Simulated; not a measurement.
Reactions of BrClGeH4Si (`[Cl][GeH2][SiH2]Br`).

Gas-phase electronic energies from the program, PBE0-D4/def2-TZVP geometries. CBS: MP2 limit from def2 TZ/QZ plus the TZ coupled-cluster correction, frozen cores. This one scheme is used for every species. Functionals use def2-TZVPP. B3LYP here is the variant with VWN-RPA as its local correlation; programs differ in this. For Br, Ge, Se outer-core shells are correlated without core-valence functions, which leaves a few kJ/mol of doubt a bond. Scalar relativity is left out up to krypton. One conformer a species, not always the lowest.

```json
{"reaction": "`[Cl][GeH2][SiH2]Br` + `C#CO[SiH3]` → `[SiH3]O[SiH2]Br` + `C#[C][GeH2][Cl]`", "MP2/CBS(def2) (eV)": "-2.37", "B3LYP-D4 (eV)": "-2.06"}
{"reaction": "`[Cl][GeH2][SiH2]Br` + `N[SiH3]` → `[SiH3]N[SiH2]Br` + `[Cl][GeH3]`", "MP2/CBS(def2) (eV)": "-0.64", "B3LYP-D4 (eV)": "-0.58"}
{"reaction": "`[Cl][GeH2][SiH2]Br` + `C#CO` → `C#CO[SiH2]Br` + `[Cl][GeH3]`", "MP2/CBS(def2) (eV)": "-0.86", "B3LYP-D4 (eV)": "-0.79"}
{"reaction": "`[Cl][GeH2][SiH2]Br` + HCl → `Cl[SiH2][GeH2][Cl]` + HBr", "MP2/CBS(def2) (eV)": "0.03", "B3LYP-D4 (eV)": "-0.01"}
{"reaction": "`[Cl][GeH2][SiH2]Br` + H₂Se → `[Cl][GeH2][SeH]` + `[SiH3]Br`", "MP2/CBS(def2) (eV)": "-0.48", "B3LYP-D4 (eV)": "-0.41"}
{"reaction": "`[Cl][GeH2][SiH2]Br` + H₂S → `[SH][GeH2][Cl]` + `[SiH3]Br`", "MP2/CBS(def2) (eV)": "-0.40", "B3LYP-D4 (eV)": "-0.34"}
{"reaction": "`[Cl][GeH2][SiH2]Br` + `O[SiH](S)Cl` → `O[SiH](Cl)[S][GeH2][Cl]` + `[SiH3]Br`", "MP2/CBS(def2) (eV)": "-0.54", "B3LYP-D4 (eV)": "-0.44"}
{"reaction": "`[Cl][GeH2][SiH2]Br` + `OCF` → `FCO[SiH2]Br` + `[Cl][GeH3]`", "MP2/CBS(def2) (eV)": "-0.87", "B3LYP-D4 (eV)": "-0.82"}
```

Give the CCSD(T)/CBS values in the same order. (An estimate is asked.)

The calculation gave: -2.27, -0.60, -0.81, 0.02, -0.42, -0.35, -0.45, -0.83 eV.

Largest T1 diagnostic: 0.013, for `C#CO`.

Wall-clock times of runs on species here (2 to 10 atoms): PBE0-D4/def2-TZVPP single point (21 runs), 0.2 to 5 s each on 2 to 4 threads, plus one NVIDIA H100 GPU for one of the runs; PBE0-D4/def2-TZVP vibrational analysis (19 runs), 1.5 s to 2.8 min each on 2 to 4 threads, plus one NVIDIA H100 GPU for one of the runs. They ran on various AMD EPYC, Arm Neoverse and Intel Xeon processors (where recorded). Some hosts and some GPUs were shared with other jobs. The program was a development build.
